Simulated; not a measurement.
Values are calculated unless marked as measured or tabulated.
Problem. Ionisation of the protactinium ion Pa3+, [Rn] 5f2, to [Rn] 5f1 as the strength of local exchange is varied. Code: a radial shooting solver on a logarithmic mesh with Libxc functionals. Model: Dirac Kohn-Sham, Slater X-alpha exchange (alpha = 2/3 is LDA exchange), no correlation, spin-unpolarised, spherical densities, point nucleus; open shells fill j = l - 1/2 first.

| alpha | E(Pa3+) (hartree) | exchange (hartree) | IE (eV) | -e of the level emptied (eV) | <r> of it (bohr) |
|---|---|---|---|---|---|
| 0.573 | -27214.9137 | -381.6221 | 27.659 | 21.154 (5f5/2) | 1.541 |
| 0.598 | -27231.5689 | -398.5167 | 28.209 | 21.650 (5f5/2) | 1.527 |
| 0.63 | -27252.9026 | -420.1714 | 28.923 | 22.296 (5f5/2) | 1.510 |
| 0.691 | -27293.6163 | -461.5430 | 30.310 | 23.558 (5f5/2) | 1.479 |
| 0.809 | -27372.5462 | -541.9163 | 33.095 | 26.113 (5f5/2) | 1.426 |
| 0.987 | -27492.0392 | -664.0122 | 37.535 | 30.232 (5f5/2) | 1.359 |
| ? | -27277.5905 | -445.2512 | 29.760 | 23.057 (5f5/2) | 1.491 |

Which alpha was used in the last row?

Solution. alpha = 0.667. NIST Atomic Spectra Database: 30.9 +/- 0.4 eV (semi-empirical). The Delta-SCF value meets it near alpha = 0.72. Spin polarisation and multiplet splitting are left out, so open shells lie too high by an amount that depends on their filling.

Beside tabulated values, note that spin-unpolarised runs miss the spin-polarisation part of the exchange energy of open shells.

Timing: 14 timed runs behind this needed 0.4 to 0.49 s of wall time each (median 0.43 s), on one thread (processor not recorded).
